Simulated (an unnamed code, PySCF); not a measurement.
CH3ISSe. Atoms are numbered in the order given.

```xyz
7

Se    -0.1318    -0.6343     1.0421
I      0.7160     1.3251    -0.3896
S     -0.7046    -2.1463    -0.3878
C     -2.3570    -1.6205    -0.9118
H     -3.0427    -1.5543    -0.0570
H     -2.7126    -2.3906    -1.6132
H     -2.2996    -0.6551    -1.4342
```
Charge 0, spin multiplicity 1.

Geometry: PBE0-D3(BJ)/def2-SVP. The structure was generated by enumeration, and PubChem lists no compound with its InChIKey, so it may never have been made. The def2 effective core potentials stand for the cores of I; spin–orbit coupling is left out. Other conformers were not sampled.

Vertical ionisation energy (IE) and electron affinity (EA) in eV. Rows of orbital energies are one-electron estimates. Where ΔSCF, EOM or ADC give a negative EA the extra electron is unbound and the value depends on the basis.

```
level                                                                       IE    EA
------------------------------------------------------------------------  ----  ----
−ε(HOMO), −ε(LUMO), B3LYP/def2-TZVP (PySCF)                               6.45  2.98
−ε(HOMO), −ε(LUMO), PBE/def2-TZVP (PySCF)                                 5.56  3.50
ΔSCF, CAM-B3LYP/def2-SVPD (unnamed code), final states of multiplicity 2 and 2  8.78  1.29
ΔSCF, PBE/def2-SVPD (unnamed code), final states of multiplicity 2 and 2        8.32  1.16
```

**Question.** What vertical singlet–triplet gap does ΔSCF give with CAM-B3LYP/def2-SVPD (unnamed code) and with PBE/def2-SVPD (unnamed code)? (Estimate from the structure and the level; the computed values follow.)

**Answer.** 1.97 and 1.82 eV (triplet above singlet where positive).
